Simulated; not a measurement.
Results of a calculation; reference values are marked as such.
Zr+, 39 electrons, occupied as [Kr] 4d2 5s1.

Level of theory: Dirac Kohn-Sham, PBEsol, spin-unpolarised, spherical densities, finite nucleus; open shells fill j = l - 1/2 first; Fermi nuclear charge, rms radius 4.2694 fm (a radial shooting solver on a logarithmic mesh with Libxc functionals).

Energy parts (eV):
total: -97868.699
kinetic: 101129.280
electron-nucleus: -235994.633
Hartree: 40040.114
exchange-correlation: -3043.460

Orbitals (lengths in bohr, moments of r in powers of bohr; <r^-3> diverges for s and p1/2):
orbital,occ.,eigenvalue (eV),<r^-3>
1s1/2,2,-17811.70,-
2s1/2,2,-2473.373,-
2p1/2,2,-2265.163,-
2p3/2,4,-2179.393,2033
3s1/2,2,-410.6256,-
3p1/2,2,-333.1264,-
3p3/2,4,-319.4640,327.7
3d3/2,4,-182.6920,46.45
3d5/2,6,-180.1953,44.48
4s1/2,2,-61.0579,-
4p1/2,2,-40.2684,-
4p3/2,4,-38.4868,42.82
4d3/2,2,-10.0521,2.718
5s1/2,1,-9.9584,-
4d5/2,0,-9.9111,2.584
5p1/2,0,-6.3464,-
5p3/2,0,-6.1826,3.964

The highest occupied level is 5s1/2 at -9.958 eV. The electron density at the nucleus is 7.462e+04 e/bohr^3.

Run time: the calculation behind this took 0.18 s of wall time on one thread (processor not recorded).
